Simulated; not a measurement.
Mulliken charges of C₂H₆SiZn (`C=[CH][Zn][SiH3]`) from ωB97M-V/def2-TZVPP (PBE0-D4/def2-TZVP geometry).

| atom | x (Å) | y (Å) | z (Å) | charge (e) |
| --- | --- | --- | --- | --- |
| C1 | -2.267 | 0.254 | 1.235 | -0.289 |
| C2 | -1.201 | 0.974 | 0.883 | -0.137 |
| Zn3 | 0.309 | 0.246 | -0.092 | 0.215 |
| Si4 | 2.138 | -0.681 | -1.285 | 0.035 |
| H5 | -3.106 | 0.680 | 1.782 | 0.102 |
| H6 | -2.366 | -0.803 | 0.997 | 0.094 |
| H7 | -1.216 | 2.025 | 1.177 | 0.075 |
| H8 | 1.770 | -1.040 | -2.685 | -0.032 |
| H9 | 3.286 | 0.269 | -1.370 | -0.032 |
| H10 | 2.654 | -1.924 | -0.641 | -0.032 |

**Question.** By hand: the dipole of these point charges (1 e Å = 4.8032 D).

**Answer.** Σ q r = (0.084, 0.054, -0.029) e Å, of length 0.104 e Å = 0.50 D.

**Question.** How does the dipole of the full density compare? (Best estimate.)

**Answer.** The program gave: (-0.118, 0.083, 0.083) e Å, 0.80 D; the point charges give 0.62 times that, at 117° from its direction.

Point charges leave out the atoms' own dipoles, such as those of lone pairs, and Mulliken's split depends on the basis, so the two needn't agree.

Wall times of runs on this molecule (10 atoms): PBE0-D4/def2-TZVPP single point, 2.9 s; B97M-V/def2-TZVPP single point, 6.5 s; wB97M-V/def2-TZVPP single point, 9 s; PBE0-D4/def2-TZVP relaxation, 36 s; PBE0-D4/def2-TZVP vibrational analysis, 1.9 min. They ran on 4 threads of AMD EPYC 7R43. The hosts were shared with other jobs. The program was a development build.
